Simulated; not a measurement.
Polarisabilities and homonuclear dispersion coefficients (atomic units). All-electron calculation, scalar-relativistic Kohn-Sham, exchange-only LDA, spin-polarised, spherical densities, finite nucleus; open shells are filled with parallel spins first (spin-orbit coupling, left out, can overturn this in heavy ions); Fermi nuclear charge, rms radius of each element as measured or else 0.836 A^(1/3) + 0.57 fm. Program: a radial shooting solver on a logarithmic mesh with Libxc functionals. Response by self-consistent Sternheimer equations with the Hartree and adiabatic exchange-only LDA kernel, the relativistic mass of each level held fixed and spin-orbit coupling left out. For heavy and open-shell atoms this level of theory can miss by tens of per cent. "Uncoupled" leaves out the induced potential. Quadrupole and octupole values are given only where no p, d or f shell is open.

species      configuration  alpha1 (bohr^3)  alpha1, uncoupled  alpha2 (bohr^5)  alpha3 (bohr^7)       C6       C8  recommended alpha1
Be2+                  [He]          0.05726            0.06049          0.01847          0.01489  0.01272  0.02278                   -
Mo+               [Kr] 4d5            24.73              36.27                -                -    164.0        -                   -
Hs       [Rn] 5f14 6d6 7s2            50.51              108.4                -                -    634.2        -            36 +/- 4
V2+               [Ar] 3d3            5.491              6.720                -                -    16.57        -                   -

Recommended values: Schwerdtfeger and Nagle, table of static dipole polarisabilities (2023 update), measured or computed.

Run times: 4 timed runs behind this took 0.08 to 2.5 s of wall time each, on one thread (processor not recorded).
